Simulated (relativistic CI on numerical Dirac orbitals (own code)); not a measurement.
Calculated at this level of theory: Dirac-Coulomb-Breit CI, orbitals from a KLI potential per configuration, model QED (radiative potential, 1s self-energy scaled to tabulated hydrogen-like ionisation energies), unscaled Slater integrals (own radial code, finite nucleus).

Configuration list (outside the closed core [Kr]): 4d¹⁰4f¹⁴5s, 4d¹⁰4f¹⁴5p, 4d¹⁰4f¹⁴5d, 4d¹⁰4f¹³5s², 4d¹⁰4f¹⁴5f, 4d¹⁰4f¹⁴5g, 4d¹⁰4f¹³5s5p, 4d¹⁰4f¹³5s5d, 4d¹⁰4f¹⁴6s, 4d⁹4f¹⁴5s², 4d¹⁰4f¹⁴6p, 4d¹⁰4f¹³5s5f, 4d¹⁰4f¹⁴6d, 4d⁹4f¹⁴5s5p, 4d¹⁰4f¹³5s6s, 4d¹⁰4f¹⁴6f, 4d¹⁰4f¹⁴7s. Double excitations out of closed p, d and f shells are left out; levels of such configurations are missing from the list, as are those of other unlisted configurations, and high levels can miss mixing partners.

At this charge energies of transitions that change n are usually good to better than 1 %, and those within a shell (Δn = 0) to a few per cent.

Outline of the computed level scheme of Fm XL. Lowest level of each configuration: 4d¹⁰4f¹⁴5s ²S1/2 at 0.000 eV; 4d¹⁰4f¹⁴5p ²P°1/2 at 85.929 eV; 4d¹⁰4f¹³5s² ²F°7/2 at 253.289 eV; 4d¹⁰4f¹³5s5p ⁴D7/2 at 328.857 eV; 4d¹⁰4f¹⁴5d ²D3/2 at 347.082 eV; 4d¹⁰4f¹⁴5f ²F°5/2 at 531.764 eV; 4d¹⁰4f¹³5s5d ⁴P°5/2 at 594.645 eV; 4d¹⁰4f¹⁴6s ²S1/2 at 617.269 eV.

Some strong electric-dipole decays among the lowest 45 levels: 4d¹⁰4f¹⁴6s ²S1/2 → 4d¹⁰4f¹⁴5p ²P°3/2 (3.8e+12 s⁻¹); 4d¹⁰4f¹³5s5d ⁴H°11/2 → 4d¹⁰4f¹³5s5p ²G9/2 (1.8e+12 s⁻¹); 4d¹⁰4f¹⁴5d ²D3/2 → 4d¹⁰4f¹⁴5p ²P°1/2 (1.8e+12 s⁻¹); 4d¹⁰4f¹³5s5d ²P°3/2 → 4d¹⁰4f¹³5s5p ²D5/2 (1.6e+12 s⁻¹); 4d¹⁰4f¹³5s5p ²F5/2 → 4d¹⁰4f¹³5s² ²F°5/2 (1.6e+12 s⁻¹); 4d¹⁰4f¹³5s5p ²F7/2 → 4d¹⁰4f¹³5s² ²F°7/2 (1.6e+12 s⁻¹); 4d¹⁰4f¹³5s5p ²G7/2 → 4d¹⁰4f¹³5s² ²F°5/2 (1.5e+12 s⁻¹); 4d¹⁰4f¹³5s5p ²G9/2 → 4d¹⁰4f¹³5s² ²F°7/2 (1.5e+12 s⁻¹).

LS names give the leading component of a level, which can be under half, so a name can repeat, a term be missing and a line seem to break the LS rules.

Time and hardware: the run behind this took 1.3 s of wall time on one thread of Intel Xeon Platinum 8375C (Ice Lake). The host was shared with other jobs, which can slow a run.
